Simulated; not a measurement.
Values are calculated unless marked as measured or tabulated.
Ionisation ladder of cadmium, from Cd4+ to Cd13+. Each ion is in the ground configuration listed by NIST, and IE = E(next ion) - E(this ion). Level of theory: scalar-relativistic Kohn-Sham, PBEsol, spin-polarised, spherical densities, finite nucleus; open shells are filled with parallel spins first (spin-orbit coupling, left out, can overturn this in heavy ions); Fermi nuclear charge, rms radius 4.6087 fm (a radial shooting solver on a logarithmic mesh with Libxc functionals).

| species | configuration | E (hartree) | IE, Delta-SCF (eV) | -e(HOMO) (eV) | HOMO | <r> HOMO (bohr) | IE, NIST (eV) | kind | error (eV) |
|---|---|---|---|---|---|---|---|---|---|
| Cd4+ | [Kr] 4d8 | -5587.60313 | 70.099 | 61.583 | 4d down | 1.15 | 68 | theory | +2.199 |
| Cd5+ | [Kr] 4d7 | -5585.02705 | 87.762 | 78.797 | 4d down | 1.12 | 87 | theory | +0.762 |
| Cd6+ | [Kr] 4d6 | -5581.80187 | 106.24 | 96.893 | 4d down | 1.08 | 105 | theory | +1.2 |
| Cd7+ | [Kr] 4d5 | -5577.89763 | 131.32 | 121.19 | 4d up | 1.05 | 130 | theory | +1.2 |
| Cd8+ | [Kr] 4d4 | -5573.07172 | 152.12 | 141.63 | 4d up | 1.02 | 150 | theory | +2.1 |
| Cd9+ | [Kr] 4d3 | -5567.48129 | 173.63 | 162.80 | 4d up | 0.994 | 173 | theory | +0.6 |
| Cd10+ | [Kr] 4d2 | -5561.10034 | 195.79 | 184.65 | 4d up | 0.971 | 195 | theory | +0.8 |
| Cd11+ | [Kr] 4d1 | -5553.90508 | 218.53 | 207.11 | 4d up | 0.949 | 218 | theory | +0.5 |
| Cd12+ | [Kr] | -5545.87421 | 308.14 | 295.67 | 4p | 0.856 | 305 | theory | +3.1 |
| Cd13+ | [Ar] 3d10 4s2 4p5 | -5534.55040 | 333.35 | 320.83 | 4p down | 0.845 | 329 | theory | +4.3 |

Reference values: NIST Atomic Spectra Database (exp. = measured, semi-emp. = semi-empirical, theory = theoretical value adopted there). Errors are taken from the NIST values before rounding. The ionisation energy per charge of the ion left behind rises most, in proportion, at Cd12+ ([Kr]), from 18.211 to 23.703 eV. Open shells are spherical and high-spin; term and fine-structure splittings are not resolved.

Timing: 11 timed runs behind this took 0.15 to 2.8 s of wall time each (median 0.16 s), on one thread (processor not recorded).
